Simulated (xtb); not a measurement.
HClO, singlet, geometry from GFN2-xTB; xtb with GFN2-xTB with ALPB(water).

A correct input:

The xtb input:
```
$ xtb mol.xyz --gfn 2 --chrg 0 --uhf 0 --alpb water --json

# file mol.xyz
3

O     -0.00874070     1.09829644     0.01643599
H     -0.94458229     1.33506531     0.00439258
Cl     0.05967693    -0.59537863    -0.00799297
```

It converges to -9.07204 Eh.

Edit:
```diff
 3
-
```

### Question
What happens when this is run?

### Answer
The XYZ file lacks its comment line. The program stops before any SCF cycle: `-1- Error: Atom number missmatch in xyz file`.

Edit:
```diff
 # file mol.xyz
-3
+2
-H     -0.94458229     1.33506531     0.00439258
```

### Question
Predict the outcome of the edited job.

### Answer
The line of atom 2 (H) was lost and the count lowered to match, so xtb computes the OCl radical (1.5 electrons in each π* orbital). The run ends without an error, but with the wrong result: -8.46469 Eh against -9.07204 Eh for the correct input (381.1 kcal/mol). Signs: gap 4.57 eV in place of 4.51 eV; gradient norm 0.097 Eh/bohr in place of 0.010 Eh/bohr.

Edit:
```diff
-$ xtb mol.xyz --gfn 2 --chrg 0 --uhf 0 --alpb water --json
+$ xtb mol.xyz --gfn 2 --chrg 0 --uhf 0 --json
 # file mol.xyz
-3
+2
```

### Question
Predict the outcome of the edited job.

### Answer
The first line of the XYZ file counts one atom too few, so the Cl line is ignored, and `--alpb water` is gone too: xtb computes the OH radical in the gas phase (1.5 electrons in each π orbital), not HOCl in water. The run ends without an error, but with the wrong result: -4.42837 Eh against -9.07204 Eh for the correct input (4.64 Eh). Signs: gap 16.77 eV in place of 4.51 eV; gradient norm 0.003 Eh/bohr in place of 0.010 Eh/bohr.

Edit:
```diff
 # file mol.xyz
-3
+4
```

### Question
What does the program do after this edit?

### Answer
The first line of the XYZ file counts one atom too many. The program stops before any SCF cycle: `-1- Error: Atom number missmatch in xyz file`.
